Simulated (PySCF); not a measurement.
## 33S chemical shifts

PySCF calculation with σ from GIAO-PBE0/pcSseg-1 and geometry from GFN2-xTB; one averaged value for each set of equivalent atoms, non-relativistic Hamiltonian, in vacuum, one conformer.

Shieldings were converted by a linear fit to measured shifts: 33S (scatter 33.3 ppm rms vs sulfate, solution or neat liquid). Occasional misses reach two or three times the rms, and more in compound classes unlike the fitted ones.

Question: Give the 33S shifts of `CS[SiH2]C1CCC1`, `CO[Si]1(O)SCCS1`, `C/C=C/C[SiH2]SC`, `C[C@@H]1CS[Si@@H](C)C1`.

Answer: 
```json
{"compound": "CS[SiH2]C1CCC1", "environment": "sulfur bonded to C, Si", "δ (ppm)": "-526"}
{"compound": "CO[Si]1(O)SCCS1", "environment": "sulfur bonded to C, Si, in a 5-membered ring (×2)", "δ (ppm)": "-407"}
{"compound": "C/C=C/C[SiH2]SC", "environment": "sulfur bonded to C, Si", "δ (ppm)": "-517"}
{"compound": "C[C@@H]1CS[Si@@H](C)C1", "environment": "sulfur bonded to C, Si, in a 5-membered ring", "δ (ppm)": "-443"}
```

Question: Match the shifts 69, -370, -467, -530 ppm to `F[SiH2]S[Si@H](F)C1CC1`, `C=CCN(C)[SiH2]S`, `C#Cc1sc(C)pc1[SiH3]`, `C[SiH2]CC1CSC1`.

Answer: 69: C#Cc1sc(C)pc1[SiH3] (aromatic ring sulfur); -370: C[SiH2]CC1CSC1 (sulfide sulfur); -467: F[SiH2]S[Si@H](F)C1CC1 (sulfur bonded to 2 Si); -530: C=CCN(C)[SiH2]S (sulfur bonded to Si, H).

Cost: 8 timed runs behind this (PBE0/pcSseg-1 NMR shielding; inputs of 16 to 19 atoms) took 38 s to 2.1 min of wall time each (median 77 s), on one thread of various Arm Neoverse and Intel Xeon processors (where recorded). Some hosts were shared with other jobs, which can slow a run.
